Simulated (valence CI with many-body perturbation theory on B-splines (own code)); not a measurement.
## At³⁵⁺: E2, M1 decay

Method: relativistic CI+MBPT: four valence electrons over a frozen Dirac-Fock core [Kr] 4d10, a basis of 8 s, 8 p, 9 d, 9 f, 6 g, 3 h, 2 i functions for each j, with the one-electron correlation potential Σ1, the two-electron term Σ2, the three-electron term Σ3, Breit, model QED; selected CI, second order for the rest (own B-spline code, finite nucleus).

No measured spectrum was set against this ion. As an estimate, large intervals hold to a few tenths of a per cent, small ones and those within an open d or f shell to about a per cent. Core correlation moves these levels by up to 6200 cm⁻¹, and in measured spectra 5 to 20 % of such shifts remained as error; rates that hang on mixing are uncertain with them. Only levels of the ground parity were solved; by the run's estimate the other parity begins above the list, which can be wrong where configurations are misplaced.

Lines 1 to 50 of 120 in falling wavelength, among levels below 252000 cm⁻¹, chosen from the decays that carry over 1 % of a level's rate. Wavelengths and rates use the calculated energies. Electric multipoles are in the length gauge, E1 and E2 with the static RPA response of the core. S is in atomic units (e²a₀⁴ for E2 and M2, e²a₀⁶ for E3), for M1 in squared Bohr magnetons. Weak lines are less certain than strong ones. Lines between different terms over intervals too small for the method are left out, as are lines whose strength nearly cancels. Where a level lies close to another of its J and parity, the split of strength between their lines is uncertain.

Levels are named by their leading jj configuration (3d3/2^4 stands for four electrons in 3d with j = 3/2), which in mixed levels can hold well under half, so a name can repeat and another be missing. Letters in brackets count levels of one name in rising energy.

```tsv
λ vac (nm)	Upper	Lower	Type	A (s⁻¹)	S (a.u.)
1287	(4f5/2^3 4f7/2) J=8	(4f5/2^3 4f7/2) J=7	M1	6.64e+00	8.94e+00
909.2	(4f5/2^3 4f7/2) J=2 [b]	(4f5/2^3 4f7/2) J=3 [a]	M1	1.30e+01	1.81e+00
828.0	(4f5/2^3 4f7/2) J=7	(4f5/2^3 4f7/2) J=6 [a]	M1	4.95e+01	1.56e+01
819.8	(4f5/2^2 4f7/2^2) J=0 [a]	(4f5/2^2 4f7/2^2) J=1	M1	5.78e+01	1.18e+00
741.0	(4f5/2^3 4f7/2) J=2 [a]	(4f5/2^3 4f7/2) J=1 [a]	M1	3.37e+01	2.54e+00
686.4	(4f5/2^3 4f7/2) J=3 [a]	(4f5/2^3 4f7/2) J=4 [a]	M1	6.30e+01	5.28e+00
476.4	(4f5/2^2 4f7/2^2) J=6 [b]	(4f5/2^2 4f7/2^2) J=5 [b]	M1	4.90e+01	2.55e+00
474.4	(4f5/2^2 4f7/2^2) J=0 [a]	(4f5/2^3 4f7/2) J=1 [b]	M1	7.25e+01	2.87e-01
461.1	(4f5/2^3 4f7/2) J=2 [b]	(4f5/2^3 4f7/2) J=1 [a]	M1	4.64e+01	8.43e-01
409.4	(4f5/2^2 4f7/2^2) J=2 [c]	(4f5/2^3 4f7/2) J=1 [b]	M1	1.23e+02	1.57e+00
391.8	(4f5/2^2 4f7/2^2) J=5 [c]	(4f5/2^2 4f7/2^2) J=4 [b]	M1	4.76e+02	1.17e+01
373.6	(4f5/2^3 4f7/2) J=6 [a]	(4f5/2^3 4f7/2) J=5 [a]	M1	8.39e+02	2.11e+01
359.1	(4f5/2^2 4f7/2^2) J=5 [a]	(4f5/2^2 4f7/2^2) J=4 [a]	M1	3.62e+02	6.84e+00
350.6	(4f5/2^2 4f7/2^2) J=9	(4f5/2^2 4f7/2^2) J=8 [a]	M1	2.15e+02	6.54e+00
347.5	(4f5/2^2 4f7/2^2) J=2 [d]	(4f5/2^3 4f7/2) J=1 [b]	M1	5.08e+02	3.95e+00
344.5	(4f5/2^3 4f7/2) J=4 [a]	(4f5/2^3 4f7/2) J=5 [a]	M1	1.94e+02	2.64e+00
328.5	(4f5/2^2 4f7/2^2) J=5 [b]	(4f5/2^2 4f7/2^2) J=4 [a]	M1	2.36e+02	3.41e+00
304.2	(4f5/2^2 4f7/2^2) J=4 [a]	(4f5/2^3 4f7/2) J=3 [b]	M1	7.85e+02	7.37e+00
280.7	(4f5/2^4) J=0	(4f5/2^3 4f7/2) J=1 [a]	M1	9.85e-01	8.07e-04
279.5	(4f5/2^2 4f7/2^2) J=5 [a]	(4f5/2^2 4f7/2^2) J=6 [a]	M1	8.10e+01	7.21e-01
263.2	(4f5/2^2 4f7/2^2) J=8 [b]	(4f5/2^2 4f7/2^2) J=7 [a]	M1	5.62e+02	6.46e+00
262.9	(4f5/2^2 4f7/2^2) J=3 [b]	(4f5/2^2 4f7/2^2) J=4 [a]	M1	1.96e+02	9.25e-01
262.0	(4f5/2^3 4f7/2) J=1 [a]	(4f5/2^4) J=2	M1	1.53e+03	3.06e+00
260.6	(4f5/2^2 4f7/2^2) J=5 [b]	(4f5/2^2 4f7/2^2) J=6 [a]	M1	7.99e+01	5.77e-01
253.7	(4f5/2^3 4f7/2) J=1 [b]	(4f5/2^4) J=0	M1	1.93e+03	3.50e+00
252.8	(4f5/2^3 4f7/2) J=5 [b]	(4f5/2^3 4f7/2) J=4 [a]	M1	8.33e+02	5.49e+00
251.0	(4f5/2^2 4f7/2^2) J=4 [a]	(4f5/2^3 4f7/2) J=3 [a]	M1	6.23e+02	3.29e+00
240.8	(4f5/2^3 4f7/2) J=4 [b]	(4f5/2^3 4f7/2) J=5 [b]	M1	2.70e+02	1.26e+00
239.2	(4f5/2^4) J=2	(4f5/2^4) J=4	E2	3.25e-02	1.13e-02
239.1	(4f5/2^3 4f7/2) J=5 [b]	(4f5/2^3 4f7/2) J=6 [a]	M1	1.88e+02	1.05e+00
220.8	(4f5/2^2 4f7/2^2) J=5 [b]	(4f5/2^3 4f7/2) J=5 [b]	M1	1.60e+03	7.03e+00
217.7	(4f5/2^2 4f7/2^2) J=4 [c]	(4f5/2^2 4f7/2^2) J=4 [a]	M1	3.99e+02	1.37e+00
212.4	(4f5/2^3 4f7/2) J=5 [a]	(4f5/2^4) J=4	M1	4.75e+03	1.86e+01
210.5	(4f5/2^2 4f7/2^2) J=7 [a]	(4f5/2^3 4f7/2) J=7	M1	1.94e+03	1.01e+01
207.1	(4f5/2^2 4f7/2^2) J=1	(4f5/2^4) J=0	M1	9.41e+01	9.30e-02
205.2	(4f5/2^2 4f7/2^2) J=6 [a]	(4f5/2^3 4f7/2) J=6 [a]	M1	1.04e+03	4.34e+00
204.7	(4f5/2^3 4f7/2) J=3 [a]	(4f5/2^4) J=2	M1	7.75e+02	1.72e+00
204.6	(4f5/2^2 4f7/2^2) J=8 [a]	(4f5/2^3 4f7/2) J=8	M1	3.00e+03	1.62e+01
194.9	(4f5/2^3 4f7/2) J=6 [b]	(4f5/2^3 4f7/2) J=5 [b]	M1	5.44e+02	1.94e+00
193.5	(4f5/2^3 4f7/2) J=2 [a]	(4f5/2^4) J=2	M1	1.91e+03	2.57e+00
189.8	(4f5/2^2 4f7/2^2) J=2 [a]	(4f5/2^3 4f7/2) J=2 [b]	M1	7.69e+02	9.75e-01
188.6	(4f5/2^2 4f7/2^2) J=4 [b]	(4f5/2^3 4f7/2) J=3 [b]	M1	2.42e+03	5.42e+00
187.4	(4f5/2^3 4f7/2) J=1 [b]	(4f5/2^3 4f7/2) J=2 [b]	M1	3.02e+02	2.21e-01
183.8	(4f5/2^2 4f7/2^2) J=4 [a]	(4f5/2^3 4f7/2) J=4 [a]	M1	8.81e+02	1.82e+00
182.9	(4f5/2^2 4f7/2^2) J=3 [a]	(4f5/2^3 4f7/2) J=2 [b]	M1	3.06e+02	4.86e-01
179.1	(4f5/2^3 4f7/2) J=3 [b]	(4f5/2^4) J=2	M1	4.40e+03	6.57e+00
176.5	(4f5/2^2 4f7/2^2) J=8 [a]	(4f5/2^3 4f7/2) J=7	M1	1.57e+03	5.44e+00
176.3	(4f5/2^2 4f7/2^2) J=2 [a]	(4f5/2^3 4f7/2) J=3 [b]	M1	1.44e+03	1.47e+00
168.5	(4f5/2^2 4f7/2^2) J=6 [b]	(4f5/2^2 4f7/2^2) J=6 [a]	M1	5.70e+02	1.31e+00
168.3	(4f5/2^2 4f7/2^2) J=2 [b]	(4f5/2^3 4f7/2) J=2 [b]	M1	3.51e+03	3.10e+00
```

Time and hardware: the run behind this took 8.2 min of wall time on one thread of AMD EPYC 7571. The host was shared, so the time is rough.
